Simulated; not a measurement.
Cost and result for the atomization energy of CH4ClFOSi (`CO[SiH](F)Cl`) (9 atoms, 8 bonds).

Z-matrix (Å, degrees):
```
C
O 1 1.415
H 1 1.093 2 111.0
H 1 1.090 2 107.8 3 119.3
H 1 1.093 2 110.8 3 -121.5
Si 2 1.609 1 128.0 3 52.9
Cl 6 2.040 2 111.0 1 -50.7
F 6 1.588 2 111.1 1 67.1
H 6 1.465 2 108.4 1 -172.9
```

Charge 0, multiplicity 1. Geometry: relaxed with PBE0-D4/def2-TZVP. It is one conformer, not always the lowest. Program: an electronic-structure code. All runs use 4 threads of an Intel Xeon 6975P-C on a shared host. Times are those of one run each, without the atoms' runs, and a repeat can differ threefold. Electronic energies, without spin–orbit coupling; frozen cores. CCSD(T)/CBS adds CCSD(T) − MP2 in def2-TZVPP to the MP2 limit, and its time is that of the two runs behind it. T1 = 0.011. B3LYP takes the VWN-RPA correlation (the form of Gaussian; ORCA's B3LYP/G). HSE06 is the plane-wave form, built on full-range PBE exchange.

CCSD(T)/CBS is a level of theory with its own doubt, some kJ/mol a heavy atom from the limit and from the frozen cores, so smaller differences don't rank the functionals.

| level | functions | wall time |
| --- | --- | --- |
| LDA (SPW92)/def2-TZVPP | 233 | 0.6 s |
| BLYP-D4/def2-TZVPP | 233 | 0.9 s |
| PBE0-D4/def2-TZVPP | 233 | 1.3 s |
| HSE06-D4/def2-TZVPP | 233 | 1.5 s |
| CAM-B3LYP-D4/def2-TZVPP | 233 | 1.6 s |
| CCSD(T)/def2-SVP | 98 | 1.6 s |
| r2SCAN-D4/def2-TZVPP (with forces) | 233 | 1.9 s |
| B3LYP-D4/def2-TZVPP (with forces) | 233 | 2.1 s |
| PBE-QIDH/def2-TZVPP | 233 | 2.4 s |
| B97M-V/def2-TZVPP | 233 | 3.4 s |
| MP2/def2-QZVPP | 431 | 8.5 s |
| CCSD(T)/def2-TZVPP | 233 | 27 s |
| CCSD(T)/CBS(def2) | – | 35 s |

What atomization energy does each give, and how far from CCSD(T)/CBS? (Estimate.)

The program gave:
```csv
level,atomization (kJ/mol),difference from CCSD(T)/CBS,per bond
LDA (SPW92)/def2-TZVPP,3944.2,471.7,59.0
BLYP-D4/def2-TZVPP,3433.8,-38.7,-4.8
PBE0-D4/def2-TZVPP,3434.5,-38.0,-4.8
HSE06-D4/def2-TZVPP,3436.9,-35.6,-4.5
CAM-B3LYP-D4/def2-TZVPP,3467.2,-5.3,-0.7
CCSD(T)/def2-SVP,3215.1,-257.4,-32.2
r2SCAN-D4/def2-TZVPP (with forces),3466.9,-5.6,-0.7
B3LYP-D4/def2-TZVPP (with forces),3437.5,-35.0,-4.4
PBE-QIDH/def2-TZVPP,3429.5,-43.0,-5.4
B97M-V/def2-TZVPP,3466.8,-5.7,-0.7
MP2/def2-QZVPP,3523.3,50.8,6.3
CCSD(T)/def2-TZVPP,3371.3,-101.2,-12.7
CCSD(T)/CBS(def2),3472.5,0.0,0.0
```

From r2SCAN to r2SCAN0 (25 % exact exchange), in def2-TZVPP and without D4, the atomization energy moves by −62.6 kJ/mol: exact exchange takes away binding that semilocal exchange gives to molecules. Leaving LDA and LC-ωPBE aside and taking each functional with its dispersion term where it has one, the values, not all of them listed here, spread over 154.4 kJ/mol, from BHLYP-D4 to PBE-D4. LDA lies +466.9 kJ/mol from PBE without D4, its usual overbinding. At CCSD(T), def2-SVP lies −257.4 kJ/mol from the extrapolated value and def2-TZVPP −101.2 kJ/mol: correlation converges slowly with the basis, and small sets miss more of it in the bonded molecule than in its fragments.
